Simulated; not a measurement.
S XV, 2 electrons, occupied as 1s1 2s1 (not the ground configuration). All-electron calculation, scalar-relativistic Kohn-Sham, r2SCAN, spin-polarised, spherical densities, finite nucleus; open shells are filled with parallel spins first; meta-GGA in the generalised Kohn-Sham scheme; Fermi nuclear charge, rms radius 3.2611 fm. Program: a radial shooting solver on a logarithmic mesh with Libxc functionals.

Radial electron density D(r) = 4 pi r^2 rho(r):

```
   r/bohr * D(r) (the largest magnitude, 9.35, reaches the edge; | marks zero)
 0.004343 | *
  0.00539 |  *
  0.00669 |   *
 0.008303 |     *
  0.01031 |       *
  0.01279 |           *
  0.01587 |                *
   0.0197 |                      *
  0.02445 |                             *
  0.03035 |                                     *
  0.03766 |                                             *
  0.04674 |                                                   *
  0.05801 |                                                      *
    0.072 |                                                    *
  0.08936 |                                             *
   0.1109 |                                 *
   0.1376 |                     *
   0.1708 |              *
    0.212 |            *
   0.2631 |               *
   0.3266 |                 *
   0.4053 |              *
    0.503 |        *
   0.6243 |   *
   0.7748 |*
   0.9616 *
    1.193 *
```

D(r) has 2 maxima, at r = 0.0599, 0.329 bohr, and minima at 0.202 bohr, inside which lie 1.04 electrons.

Timing: the calculation behind this needed 0.04 s on one thread of Arm Neoverse V2. The host was shared, so the time is rough.
